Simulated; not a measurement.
One composition, many first guesses: C4H8Cl2, drawn as CC(CCl)CCl. Multiplicity 1 throughout.

Atoms are numbered as in this geometry, which each start damages in one way:

```xyz
14

C     -0.0007     1.3701     0.6118
C     -0.1210     0.1811    -0.3515
C      1.2469    -0.4995    -0.5686
Cl     1.9195    -1.2136     0.9266
C     -1.2032    -0.8011     0.1351
Cl    -1.5584    -2.0468    -1.0930
H      0.2633     1.0282     1.6351
H      0.7787     2.0772     0.2557
H     -0.9650     1.9196     0.6614
H     -0.4501     0.5884    -1.3334
H      1.9749     0.2443    -0.9570
H      1.1593    -1.3002    -1.3322
H     -0.8962    -1.2973     1.0796
H     -2.1482    -0.2503     0.3303
```
Charge 0, spin multiplicity 1.

Level of theory: B3LYP (VWN5)-D3(BJ)/def2-TZVP, restricted as run.

```
                                          start               first stationary point                                                                  final structure  point group  ΔE (kcal/mol)
-  --------------------------------------------  -----------------------------------  -------------------------------------------------------------------------------  -----------  -------------
A                bond C5-H14 stretched by 0.5 A                              minimum                                                                       same bonds           C1            0.0
B                all coordinates scaled by 0.85                              minimum                                                                       same bonds           C1            0.0
C  every atom displaced at random, sigma 0.20 A                              minimum                                                                       same bonds           C1            0.0
D                all coordinates scaled by 1.40                              minimum                                                                       same bonds           C1            0.0
E                bond C5-H13 stretched by 0.9 A                              minimum                                                                       same bonds           C1            0.0
F                 bond C1-C2 stretched by 0.9 A                              minimum                                                                       same bonds           C1            0.0
G                all coordinates scaled by 1.20                              minimum                                                                       same bonds           C1            0.0
H             positions of C1 and Cl4 exchanged  minimum of the loosely bound pieces  complex of C4H6Cl2 + H2 (closest contact H···H 2.7 Å), [CH]C[C@H](Cl)CCl.[H][H]           C1          115.5
I  every atom displaced at random, sigma 0.10 A                              minimum                                                                       same bonds           C1            0.0
```

ΔE is the electronic energy of the final structure above the lowest one found. Bonds are judged by distance (1.2 times the sum of covalent radii, 1.32 for bridging hydrogen, 1.5 where pieces are held stiffly; atoms across a flat four-ring of two O, N, S or halogen bridges, and doubly bridged s-block atoms, are not joined). An optimiser finds the nearest stationary point, so a lower structure may exist.
H: The multiplicity was held at 1; other spin states were not compared, and one may lie lower.
H: Distances between the pieces and their soft modes are only loosely converged.
